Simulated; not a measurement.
C2H8SZn, singlet: a relaxation.

Input (in.yaml):

```yaml
crystal:
  periodic: [false, false, false]
  atoms:
    - {symbol: Zn, position_ang: [-0.103437, -0.300111, 0.058924]}
    - {symbol: C, position_ang: [0.939923, 1.118901, 0.998673]}
    - {symbol: C, position_ang: [-0.469513, -2.184639, -0.304476]}
    - {symbol: H, position_ang: [-0.428982, 1.674817, -0.197905]}
    - {symbol: S, position_ang: [-1.408766, 1.734185, -1.068677]}
    - {symbol: H, position_ang: [1.959088, 0.936481, 0.666183]}
    - {symbol: H, position_ang: [0.827221, 2.217786, 1.001700]}
    - {symbol: H, position_ang: [0.826635, 0.817921, 2.039651]}
    - {symbol: H, position_ang: [-1.482592, -2.473897, -0.016331]}
    - {symbol: H, position_ang: [-0.328330, -2.448809, -1.354760]}
    - {symbol: H, position_ang: [0.233152, -2.776657, 0.290474]}
    - {symbol: H, position_ang: [-0.564299, 1.684121, -2.113457]}
basis:
  gaussian: {orbitals: def2-TZVP}
hamiltonian: {xc: pbe0, dispersion: d4}
relax: {f_tol: 0.005, max_steps: 200}
```

Launched with

```bash
dft run in.yaml --threads 8 --pin off --events-out ev --progress --plain --max-ram 19148MiB
```

Output of the program:

```
Functional definition: PBE0
  name "PBE0"
  cite "Adamo & Barone, J. Chem. Phys. 110, 6158 (1999) doi:10.1063/1.478522"
  cite "Perdew, Burke & Ernzerhof, Phys. Rev. Lett. 77, 3865 (1996) doi:10.1103/PhysRevLett.77.3865"
  parent pbe
  parameter a = 0.25
  parameter kappa = 0.804
  parameter beta = 0.06672455060314922
  exchange = (1 - a)*pbe_x(kappa = kappa, mu = beta*pi^2/3) + a*exact_x
  correlation = pbe_c(beta = beta)
1524 factors; their error is unknown
mean field evaluation 1: about -61433.7267 eV, gradient 8.1e1 eV
mean field evaluation 2: about -61424.2808 eV, gradient 1.1e2 eV
mean field evaluation 4: about -61446.6466 eV, gradient 6.3e0 eV
mean field evaluation 8: about -61446.7058 eV, gradient 2.7e-1 eV
mean field evaluation 16: about -61446.8022 eV, gradient 2.6e-4 eV
mean field -61446.80221536 eV, -2258.1283312761 hartree, gradient 1.9e-5 eV, S^2 0.000000; 0 other end points of the search recorded, 0 dependent functions left out
the calculation of the forces begins
reference -61446.80224976 eV, -2258.1283325400 hartree; 33, 33 occupied and 162, 162 virtual orbitals, 1524 factors
relax step   1: F+E_penalty+E_count = -61446.99120550 eV  Δ(F+E_penalty+E_count) = +0.000e0 eV  max|allowed force component| = 1.817e0 eV/Å  Δτ_max = 0.0000 Å  (30 SCF iters, accepted)
relax step   2: F+E_penalty+E_count = -61447.31694164 eV  Δ(F+E_penalty+E_count) = -3.257e-1 eV  max|allowed force component| = 3.760e-1 eV/Å  Δτ_max = 0.1945 Å  (30 SCF iters, accepted)
relax step   3: F+E_penalty+E_count = -61447.41094650 eV  Δ(F+E_penalty+E_count) = -9.400e-2 eV  max|allowed force component| = 3.286e-1 eV/Å  Δτ_max = 0.2000 Å  (30 SCF iters, accepted)
relax step   4: F+E_penalty+E_count = -61447.49806167 eV  Δ(F+E_penalty+E_count) = -8.712e-2 eV  max|allowed force component| = 5.062e-1 eV/Å  Δτ_max = 0.1973 Å  (31 SCF iters, accepted)
relax step   5: F+E_penalty+E_count = -61447.52557696 eV  Δ(F+E_penalty+E_count) = -2.752e-2 eV  max|allowed force component| = 4.712e-1 eV/Å  Δτ_max = 0.1515 Å  (30 SCF iters, accepted)
relax step   6: F+E_penalty+E_count = -61447.56342025 eV  Δ(F+E_penalty+E_count) = -3.784e-2 eV  max|allowed force component| = 1.123e-1 eV/Å  Δτ_max = 0.2000 Å  (31 SCF iters, accepted)
relax step   7: F+E_penalty+E_count = -61447.58110109 eV  Δ(F+E_penalty+E_count) = -1.768e-2 eV  max|allowed force component| = 8.285e-2 eV/Å  Δτ_max = 0.1654 Å  (31 SCF iters, accepted)
relax step   8: F+E_penalty+E_count = -61447.55494347 eV  Δ(F+E_penalty+E_count) = +2.616e-2 eV  max|allowed force component| = 1.124e0 eV/Å  Δτ_max = 0.1956 Å  (32 SCF iters, rejected (line search))
relax step   9: F+E_penalty+E_count = -61447.59126285 eV  Δ(F+E_penalty+E_count) = -1.016e-2 eV  max|allowed force component| = 7.699e-2 eV/Å  Δτ_max = 0.0978 Å  (30 SCF iters, accepted)
relax step  10: F+E_penalty+E_count = -61447.59896782 eV  Δ(F+E_penalty+E_count) = -7.705e-3 eV  max|allowed force component| = 9.708e-2 eV/Å  Δτ_max = 0.1000 Å  (31 SCF iters, accepted)
relax step  11: F+E_penalty+E_count = -61447.59468780 eV  Δ(F+E_penalty+E_count) = +4.280e-3 eV  max|allowed force component| = 5.823e-1 eV/Å  Δτ_max = 0.1433 Å  (31 SCF iters, rejected (line search))
relax step  12: F+E_penalty+E_count = -61447.60328371 eV  Δ(F+E_penalty+E_count) = -4.316e-3 eV  max|allowed force component| = 6.081e-2 eV/Å  Δτ_max = 0.0717 Å  (30 SCF iters, accepted)
relax step  13: F+E_penalty+E_count = -61447.60690330 eV  Δ(F+E_penalty+E_count) = -3.620e-3 eV  max|allowed force component| = 9.143e-2 eV/Å  Δτ_max = 0.0731 Å  (30 SCF iters, accepted)
relax step  14: F+E_penalty+E_count = -61447.60958956 eV  Δ(F+E_penalty+E_count) = -2.686e-3 eV  max|allowed force component| = 1.874e-1 eV/Å  Δτ_max = 0.1097 Å  (30 SCF iters, accepted)
relax step  15: F+E_penalty+E_count = -61447.61283776 eV  Δ(F+E_penalty+E_count) = -3.248e-3 eV  max|allowed force component| = 1.627e-1 eV/Å  Δτ_max = 0.0949 Å  (31 SCF iters, accepted)
relax step  16: F+E_penalty+E_count = -61447.61547914 eV  Δ(F+E_penalty+E_count) = -2.641e-3 eV  max|allowed force component| = 1.871e-1 eV/Å  Δτ_max = 0.1040 Å  (30 SCF iters, accepted)
relax step  17: F+E_penalty+E_count = -61447.61855374 eV  Δ(F+E_penalty+E_count) = -3.075e-3 eV  max|allowed force component| = 1.698e-1 eV/Å  Δτ_max = 0.1007 Å  (30 SCF iters, accepted)
relax step  18: F+E_penalty+E_count = -61447.62163898 eV  Δ(F+E_penalty+E_count) = -3.085e-3 eV  max|allowed force component| = 1.276e-1 eV/Å  Δτ_max = 0.0983 Å  (31 SCF iters, accepted)
relax step  19: F+E_penalty+E_count = -61447.62422481 eV  Δ(F+E_penalty+E_count) = -2.586e-3 eV  max|allowed force component| = 6.255e-2 eV/Å  Δτ_max = 0.0700 Å  (30 SCF iters, accepted)
relax step  20: F+E_penalty+E_count = -61447.62522994 eV  Δ(F+E_penalty+E_count) = -1.005e-3 eV  max|allowed force component| = 1.694e-2 eV/Å  Δτ_max = 0.0400 Å  (31 SCF iters, accepted)
relax step  21: F+E_penalty+E_count = -61447.62566861 eV  Δ(F+E_penalty+E_count) = -4.387e-4 eV  max|allowed force component| = 6.330e-2 eV/Å  Δτ_max = 0.0639 Å  (30 SCF iters, accepted)
relax step  22: F+E_penalty+E_count = -61447.62603281 eV  Δ(F+E_penalty+E_count) = -3.642e-4 eV  max|allowed force component| = 3.654e-2 eV/Å  Δτ_max = 0.0330 Å  (32 SCF iters, accepted)
relax step  23: F+E_penalty+E_count = -61447.62650620 eV  Δ(F+E_penalty+E_count) = -4.734e-4 eV  max|allowed force component| = 4.292e-2 eV/Å  Δτ_max = 0.0671 Å  (30 SCF iters, accepted)
relax step  24: F+E_penalty+E_count = -61447.62657729 eV  Δ(F+E_penalty+E_count) = -7.109e-5 eV  max|allowed force component| = 1.053e-1 eV/Å  Δτ_max = 0.0795 Å  (30 SCF iters, accepted)
relax step  25: F+E_penalty+E_count = -61447.62696840 eV  Δ(F+E_penalty+E_count) = -3.911e-4 eV  max|allowed force component| = 4.090e-2 eV/Å  Δτ_max = 0.0145 Å  (32 SCF iters, accepted)
relax step  26: F+E_penalty+E_count = -61447.62716017 eV  Δ(F+E_penalty+E_count) = -1.918e-4 eV  max|allowed force component| = 1.786e-3 eV/Å  Δτ_max = 0.0197 Å  (33 SCF iters, accepted)
relax step  27: F+E_penalty+E_count = -61447.62733517 eV  Δ(F+E_penalty+E_count) = -1.750e-4 eV  max|allowed force component| = 2.171e-2 eV/Å  Δτ_max = 0.0563 Å  (30 SCF iters, accepted)
relax step  28: F+E_penalty+E_count = -61447.62736878 eV  Δ(F+E_penalty+E_count) = -3.360e-5 eV  max|allowed force component| = 4.371e-2 eV/Å  Δτ_max = 0.0553 Å  (30 SCF iters, accepted)
relax step  29: F+E_penalty+E_count = -61447.62746065 eV  Δ(F+E_penalty+E_count) = -9.187e-5 eV  max|allowed force component| = 1.078e-2 eV/Å  Δτ_max = 0.0058 Å  (33 SCF iters, accepted)
relax step  30: F+E_penalty+E_count = -61447.62748501 eV  Δ(F+E_penalty+E_count) = -2.437e-5 eV  max|allowed force component| = 8.777e-4 eV/Å  Δτ_max = 0.0057 Å  (32 SCF iters, accepted)
relax step  31: F+E_penalty+E_count = -61447.62749916 eV  Δ(F+E_penalty+E_count) = -1.414e-5 eV  max|allowed force component| = 1.876e-3 eV/Å  Δτ_max = 0.0143 Å  (32 SCF iters, accepted)
relax step  32: F+E_penalty+E_count = -61447.62750466 eV  Δ(F+E_penalty+E_count) = -5.503e-6 eV  max|allowed force component| = 1.123e-2 eV/Å  Δτ_max = 0.0293 Å  (31 SCF iters, accepted)
relax step  33: F+E_penalty+E_count = -61447.62751036 eV  Δ(F+E_penalty+E_count) = -5.699e-6 eV  max|allowed force component| = 3.922e-3 eV/Å  Δτ_max = 0.0072 Å  (32 SCF iters, accepted)
Total energy: -61447.62754566 eV, -2258.1586616051 hartree
Atom 0 at     0.259400    -0.429129     0.475766 Å, force     0.000136     0.000835     0.000974 eV/Å
Atom 1 at     1.160208     1.000303     1.454490 Å, force    -0.000359    -0.000805     0.000273 eV/Å
Atom 2 at    -0.480996    -2.025190    -0.370760 Å, force    -0.000864     0.000634    -0.000865 eV/Å
Atom 3 at    -0.408697     2.320324    -1.393687 Å, force    -0.002801    -0.002441     0.000461 eV/Å
Atom 4 at    -1.423882     1.473906    -1.161853 Å, force     0.003436     0.000126    -0.003922 eV/Å
Atom 5 at     1.763379     1.616481     0.780514 Å, force     0.000085     0.000456    -0.000101 eV/Å
Atom 6 at     0.432890     1.657960     1.939699 Å, force     0.000046    -0.000069    -0.000277 eV/Å
Atom 7 at     1.826089     0.612207     2.229473 Å, force     0.000297    -0.000021    -0.000115 eV/Å
Atom 8 at    -1.571435    -2.041318    -0.283418 Å, force     0.000186    -0.000200     0.000054 eV/Å
Atom 9 at    -0.235583    -2.052470    -1.436955 Å, force     0.000117    -0.000457    -0.000017 eV/Å
Atom 10 at    -0.097953    -2.944959     0.078552 Å, force     0.000278    -0.000158     0.000194 eV/Å
Atom 11 at    -1.223320     0.811985    -2.311822 Å, force    -0.000558     0.002100     0.003343 eV/Å
Dipole moment:     0.003021     0.184753    -0.306863 e Å

[the SCF lines of later steps are left out]
```

Hardware: 8 CPU threads of an Arm Neoverse V2, shared host. Wall time 68 s; peak host memory 0.62 GiB.
